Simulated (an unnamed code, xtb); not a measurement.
One start relaxed at several levels (xtb for GFN2-xTB, else the unnamed code in def2-TZVP; the unnamed code runs restricted): C3H4Si2, drawn as C=[Si]1C#C[SiH2]1.

```xyz
9

C      1.1543     1.6544    -0.7494
Si     0.2492     0.2796    -0.4798
C     -1.0762    -1.8342    -0.4988
C     -0.5191    -1.1412    -1.2929
Si    -0.8065    -1.0191     1.0842
H      1.4671     1.9072    -1.7531
H      1.4280     2.2920     0.0800
H     -2.0170    -0.3976     1.6412
H      0.1203    -1.7408     1.9687
```
Charge 0, spin multiplicity 1.

The start has about Cs symmetry, which a relaxation tends to keep; saddle points are then followed down their imaginary modes, and whether a run stops on one can hang on numerical noise. Bonds are judged by distance (1.2 times the sum of covalent radii, 1.32 for bridging hydrogen, 1.5 where pieces are held stiffly; atoms across a flat four-ring of two O, N, S or halogen bridges, and doubly bridged s-block atoms, are not joined).

```
level           first stationary point  lowering from it (kcal/mol)                                             final structure  point group  C–C bonds (Å)  C–Si bonds (Å)  Si–Si bonds (Å)  lowest mode (cm⁻¹)  rough cost (core-s, shared machine)
--------  ----------------------------  ---------------------------  ----------------------------------------------------------  -----------  -------------  --------------  ---------------  ------------------  -----------------------------------
GFN2-xTB  first-order saddle, 66i cm⁻¹                          0.0  formed C–Si (bonds: 1 C–C, 2 C–H, 4 C–Si, 2 H–Si, 1 Si–Si)           Cs          1.289  1.755 to 2.079            2.393                  75                                    -
PBE                            minimum                          0.0  formed C–Si (bonds: 1 C–C, 2 C–H, 4 C–Si, 2 H–Si, 1 Si–Si)           Cs          1.280  1.714 to 2.083            2.345                  81                                  300
PBE0                           minimum                          0.0  formed C–Si (bonds: 1 C–C, 2 C–H, 4 C–Si, 2 H–Si, 1 Si–Si)           Cs            [?]             [?]              [?]                 [?]                                  500
```

**Question.** Estimate the withheld PBE0 entries.

**Answer.** 
- PBE0, C–C bonds (Å): 1.265
- PBE0, C–Si bonds (Å): 1.696 to 2.077
- PBE0, Si–Si bonds (Å): 2.322
- PBE0, lowest mode (cm⁻¹): 103

GFN2-xTB: Another start of this set ends 48.2 kcal/mol lower at this level (C1=C[SiH]=[SiH]C=1; C2).
PBE: Another start of this set ends 17.5 kcal/mol lower at this level (bonds 2 C–C, 2 C–H, 2 C–Si, 2 H–Si, 1 Si–Si; C1).
PBE0: Another start of this set ends 14.8 kcal/mol lower at this level (bonds 2 C–C, 2 C–H, 2 C–Si, 2 H–Si, 1 Si–Si; C1).
